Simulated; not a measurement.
Reaction (formal exchange of groups at a B–C bond): `BC(Cl)BO` + `NC(F)[SiH3]` → `NC(F)([SiH3])BO` + `BCCl`

Calculated with an electronic-structure code (gas phase, PBE0-D4/def2-TZVP geometries, no zero-point term in ΔE). CCSD(T)/CBS adds triple-zeta CCSD(T) − MP2 to the extrapolated MP2 energy (def2 sets, frozen cores). DFT in def2-TZVPP. B3LYP here is the variant with VWN-RPA as its local correlation; programs differ in this. One conformer a species, not always the lowest.

Q: Is it downhill or uphill in electronic energy at CCSD(T)/CBS, and by how much? (Best estimate.)

A: the program gave: Uphill: ΔE = +9.4 kcal/mol.

Q: What do these levels give: B3LYP, MP2/def2-TZVPP, SCS-MP2/def2-TZVPP, CCSD/def2-TZVPP, HF/def2-QZVPP, SCS-MP2/def2-QZVPP? (Best estimate.)

A: the program gave: B3LYP 9.0, MP2/def2-TZVPP 9.6, SCS-MP2/def2-TZVPP 9.0, CCSD/def2-TZVPP 8.8, HF/def2-QZVPP 8.4, SCS-MP2/def2-QZVPP 9.2 kcal/mol.

Largest T1 diagnostic among the species: 0.013.

In def2-TZVPP, CCSD(T) changes the Hartree–Fock value by +0.8 kcal/mol (the triples alone add +0.3 kcal/mol) and MP2 changes it by +1.3 kcal/mol.

Wall times of runs on species here: PBE0-D4/def2-TZVP vibrational analysis (2 runs), 53 s to 2.5 min each. They ran on 2 threads of Arm Neoverse V1. Shared hosts; development build.
